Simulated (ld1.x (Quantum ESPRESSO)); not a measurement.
# PBE RRKJ dataset for Pb, scalar-relativistic all-electron reference.

ld1.x (Quantum ESPRESSO) 7.5 was run on this input:

```
&input
   title='Pb', zed=82., rel=1, dft='PBE', iswitch=3,
   config='[Xe] 4f14 5d10 6s2 6p2',
   nld=3, rlderiv=2.30, eminld=-13.0, emaxld=5.0, deld=0.04
 /
 &inputp
   pseudotype=2, tm=.false., rho0=0.02, lloc=1,
   nlcc=.true., rcore=0.80,
   file_pseudopw='Pb.UPF', file_wfcaegen='ae.wfc', file_wfcncgen='nc.wfc', file_beta='beta', file_chi='chi'
 /
3
5S  1  0   2.00   0.00  0.95  0.95  0.0
5D  3  2  10.00   0.00  2.10  2.10  0.0
5P  2  1   6.00   0.00  1.00  1.00  0.0
 &test
   configts(1)='5s2 5p6 5d10 6s2 6p2'
 /
```

Command:

```bash
ld1.x < Pb.in > Pb.out
```

Output (shortened: banner, matrices, multipoles, cross overlaps and the repeated all-electron block are left out):

```
Program LD1 v.7.5
     --------------------------- All-electron run ----------------------------

     Pb
     scalar relativistic calculation

     atomic number is 82.00
     dft =PBE   lsd =0 sic =0 latt =0  beta=0.20 tr2=1.0E-14
     Exchange-correlation= PBE
                           (   1   4   3   4   0   0   0)
     mesh =1281 r(mesh) =  98.81810 a.u. xmin = -7.00 dx = 0.01250
     1 Ry =  13.60569312 eV, c = 137.03599908

     n l     nl                  e(Ry)          e(Ha)          e(eV)
     1 0     1S 1( 2.00)     -6478.0679     -3239.0339    -88138.6038
     2 0     2S 1( 2.00)     -1158.6573      -579.3286    -15764.3356
     2 1     2P 1( 6.00)      -993.6451      -496.8225    -13519.2297
     3 0     3S 1( 2.00)      -278.1385      -139.0693     -3784.2672
     3 1     3P 1( 6.00)      -230.8358      -115.4179     -3140.6813
     4 0     4S 1( 2.00)       -62.9731       -31.4865      -856.7923
     4 1     4P 1( 6.00)       -47.4752       -23.7376      -645.9325
     3 2     3D 1(10.00)      -182.6494       -91.3247     -2485.0723
     5 0     5S 1( 2.00)       -10.5956        -5.2978      -144.1611
     5 1     5P 1( 6.00)        -6.3087        -3.1544       -85.8346
     4 2     4D 1(10.00)       -29.5533       -14.7766      -402.0927
     4 3     4F 1(14.00)        -9.7674        -4.8837      -132.8923
     5 2     5D 1(10.00)        -1.5565        -0.7782       -21.1771
     6 0     6S 1( 2.00)        -0.8849        -0.4425       -12.0398
     6 1     6P 1( 2.00)        -0.2571        -0.1285        -3.4974

     final scf error:  3.7E-15 reached in  31 iterations

     Etot =  -41763.824751 Ry,  -20881.912375 Ha, -568225.783204 eV

     Ekin =   47222.243069 Ry,   23611.121535 Ha,  642491.347777 eV
     Encl = -104292.783425 Ry,  -52146.391713 Ha,-1418975.606225 eV
     Eh   =   16079.498780 Ry,    8039.749390 Ha,  218772.725967 eV
     Exc  =    -772.783175 Ry,    -386.391587 Ha,  -10514.250723 eV

     normalization and overlap integrals

     s(1S/1S) =  1.000000  <r> =   0.0160  <r2> =    0.0004  r(max) =   0.0099
     s(2S/2S) =  1.000000  <r> =   0.0676  <r2> =    0.0054  r(max) =   0.0575
     s(2P/2P) =  1.000000  <r> =   0.0614  <r2> =    0.0046  r(max) =   0.0476
     s(3S/3S) =  1.000000  <r> =   0.1745  <r2> =    0.0348  r(max) =   0.1601
     s(3P/3P) =  1.000000  <r> =   0.1765  <r2> =    0.0361  r(max) =   0.1622
     s(4S/4S) =  1.000000  <r> =   0.3842  <r2> =    0.1665  r(max) =   0.3609
     s(4P/4P) =  1.000000  <r> =   0.4100  <r2> =    0.1909  r(max) =   0.3842
     s(3D/3D) =  1.000000  <r> =   0.1599  <r2> =    0.0299  r(max) =   0.1311
     s(5S/5S) =  1.000000  <r> =   0.8534  <r2> =    0.8160  r(max) =   0.7932
     s(5P/5P) =  1.000000  <r> =   0.9771  <r2> =    1.0769  r(max) =   0.8766
     s(4D/4D) =  1.000000  <r> =   0.4310  <r2> =    0.2143  r(max) =   0.3890
     s(4F/4F) =  1.000000  <r> =   0.4539  <r2> =    0.2467  r(max) =   0.3520
     s(5D/5D) =  1.000000  <r> =   1.3050  <r2> =    1.9863  r(max) =   1.0707
     s(6S/6S) =  1.000000  <r> =   2.3105  <r2> =    6.0709  r(max) =   1.9509
     s(6P/6P) =  1.000000  <r> =   3.3779  <r2> =   13.3649  r(max) =   2.6665

     ------------------------ End of All-electron run ------------------------

     --------------------- Generating NC pseudopotential ---------------------

      Generating local pot.: lloc=1, matching radius rcloc =   1.0000

      Computing core charge for nlcc:

       r > 0.80 : true rho core
       r < 0.80 : rho core = a sin(br)/r    a=  27.02  b=   3.41

      Integrated core pseudo-charge :  11.79

      Wfc   5S  rcut= 0.945  Estimated cut-off energy=       54.95 Ry
      Using 4 Bessel functions for this wfc, rho(0) = 0.020
      This function has    0 nodes for 0 < r <    0.945

      Wfc   5D  rcut= 2.103  Estimated cut-off energy=       54.13 Ry
      This function has    0 nodes for 0 < r <    2.103

     ------------------- End of pseudopotential generation -------------------

     Computing logarithmic derivative in   2.30954
     Computing logarithmic derivative in   2.30954
     Computing the partial wave expansion
     R is outside the sphere for l=    0 j= 0.00
       no projector for channel:   1
     R is outside the sphere for l=    2 j= 0.00

     ---------------------- Testing the pseudopotential ----------------------

     Pb
     scalar relativistic calculation

     atomic number is 82.00   valence charge is 22.00
     dft =PBE   lsd =0 sic =0 latt =0  beta=0.20 tr2=1.0E-14
     mesh =1281 r(mesh) =  98.81810 xmin = -7.00 dx = 0.01250

     n l     nl             e AE (Ry)        e PS (Ry)    De AE-PS (Ry)
     1 0     5S   1( 2.00)      -10.59565      -10.59575        0.00010
     2 1     5P   1( 6.00)       -6.30873       -6.30889        0.00016
     3 2     5D   1(10.00)       -1.55649       -1.55649        0.00000
     2 0     6S   1( 2.00)       -0.88491       -0.91392        0.02901  !
     3 1     6P   1( 2.00)       -0.25706       -0.26066        0.00360

     eps = 9.3E-15  iter = 20

     Etot =  -41763.824751 Ry,  -20881.912375 Ha, -568225.783204 eV
     Etotps =  -405.610454 Ry,    -202.805227 Ha,   -5518.611364 eV

     Ekin =     117.726895 Ry,      58.863447 Ha,    1601.756005 eV
     Encl =    -778.987441 Ry,    -389.493721 Ha,  -10598.664070 eV
     Ehrt =     315.820291 Ry,     157.910145 Ha,    4296.953955 eV
     Ecxc =     -58.203934 Ry,     -29.101967 Ha,    -791.904867 eV
     (Ecc =     -20.203114 Ry,     -10.101557 Ha,    -274.877368 eV)
     Epseu=      -1.966264 Ry,      -0.983132 Ha,     -26.752388 eV

     ---------------------- End of pseudopotential test ----------------------
```

The potential misses its own reference levels by up to 0.4 eV. ld1.x takes every shell without a wave as core, so the model core holds the 6p, 6s electrons as well and exchange and correlation see them twice. This cancels in the reference configuration, but the file is broken for other ones, and its errors say nothing about a proper core correction.

Generation and configuration tests took about 1.9 s on one core of a shared server CPU.
